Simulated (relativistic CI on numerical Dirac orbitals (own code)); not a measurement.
# Calculated levels, Es⁶⁺

Method of calculation: Dirac-Coulomb-Breit CI, separate exchange-only KLI orbitals for each configuration, model QED (radiative potential, 1s self-energy scaled to tabulated hydrogen-like ionisation energies), valence Slater integrals scaled by 0.7 (own radial code, finite nucleus).

CI space (outside the closed core [Rn]): 5f⁷.

The lowest level is 5f⁷ ⁸S°7/2, with 56 % of that term; Hund's rules for 5f⁷ give ⁸S° with J = 7/2, in agreement.

```
No.  Configuration  Term     J  E (cm⁻¹)   %  Landé g  jj configuration (%)
  1            5f⁷   ⁸S°   7/2       0.0  56    1.823  5f5/2^5 5f7/2^2 (35)
  2            5f⁷   ⁸S°   7/2   14520.5  16    1.174            5f7/2 (66)
  3            5f⁷   ⁶P°   5/2   21852.4  30    1.506  5f5/2^5 5f7/2^2 (70)
  4            5f⁷   ⁶I°   7/2   23534.9  27    1.042  5f5/2^5 5f7/2^2 (60)
  5            5f⁷   ⁶I°   9/2   23582.9  27    1.083  5f5/2^5 5f7/2^2 (85)
  6            5f⁷   ⁶P°   3/2   25908.6  46    2.016  5f5/2^5 5f7/2^2 (45)
  7            5f⁷   ⁶I°  17/2   26285.4  42    1.183  5f5/2^5 5f7/2^2 (70)
  8            5f⁷   ⁶I°  11/2   27671.5  45    1.080  5f5/2^5 5f7/2^2 (57)
  9            5f⁷   ⁶I°  13/2   29115.8  47    1.131  5f5/2^5 5f7/2^2 (54)
 10            5f⁷   ⁶D°   9/2   30034.0  24    1.214  5f5/2^4 5f7/2^3 (56)
 11            5f⁷   ⁶I°  15/2   30280.8  59    1.188  5f5/2^4 5f7/2^3 (48)
 12            5f⁷   ⁴D°   7/2   31892.1  25    1.342  5f5/2^5 5f7/2^2 (57)
 13            5f⁷   ⁴G°   5/2   33905.2  21    1.030  5f5/2^5 5f7/2^2 (49)
 14            5f⁷   ⁶G°  11/2   35928.7  30    1.253  5f5/2^5 5f7/2^2 (51)
 15            5f⁷   ⁶I°   7/2   36194.1  25    1.069  5f5/2^4 5f7/2^3 (51)
 16            5f⁷   ⁴F°   9/2   36551.9  20    1.229  5f5/2^5 5f7/2^2 (47)
 17            5f⁷   ⁶P°   5/2   37259.6  35    1.483  5f5/2^4 5f7/2^3 (49)
 18            5f⁷   ⁴N°  17/2   37650.0  28    1.029  5f5/2^4 5f7/2^3 (66)
 19            5f⁷   ⁶D°   1/2   37937.5  83    2.985  5f5/2^4 5f7/2^3 (58)
 20            5f⁷   ⁴D°   3/2   37991.3  27    0.792  5f5/2^4 5f7/2^3 (48)
 21            5f⁷   ⁶D°   3/2   38659.5  32    1.629  5f5/2^4 5f7/2^3 (68)
 22            5f⁷   ⁶H°  13/2   39186.5  19    1.115  5f5/2^5 5f7/2^2 (56)
 23            5f⁷   ⁴G°  11/2   39367.1  22    1.121  5f5/2^4 5f7/2^3 (47)
 24            5f⁷   ⁶G°  13/2   40685.1  31    1.213  5f5/2^4 5f7/2^3 (41)
 25            5f⁷   ⁴F°   7/2   41320.3  23    1.069  5f5/2^5 5f7/2^2 (52)
 26            5f⁷   ⁴D°   1/2   42246.9  51   -0.199  5f5/2^4 5f7/2^3 (44)
 27            5f⁷   ⁴G°   9/2   42890.8  21    1.159  5f5/2^4 5f7/2^3 (55)
 28            5f⁷   ⁴I°  15/2   43867.2  25    1.130  5f5/2^5 5f7/2^2 (52)
 29            5f⁷   ⁴N°  19/2   43959.4  42    1.042  5f5/2^4 5f7/2^3 (95)
 30            5f⁷   ⁶G°   7/2   44339.0  30    1.175  5f5/2^4 5f7/2^3 (63)
```

Energies count from the lowest computed level; ° marks odd parity. Filled j subshells are mostly left out of the jj labels.

The mean weight of the leading LS term, summed over parents, in these 30 levels is 34 %, and that of the leading jj configuration (from the same eigenvectors) 56 %, so jj coupling describes them better and the LS labels are nominal.

One configuration and one scale for all Slater integrals: terms of lower spin can come out thousands of cm⁻¹ low, and their order can be wrong.

LS names give the leading component of a level, which can be under half, so a name can repeat, a term be missing and a line seem to break the LS rules.

Time and hardware: the calculation behind this needed 0.4 s of wall time on one thread (processor not recorded).
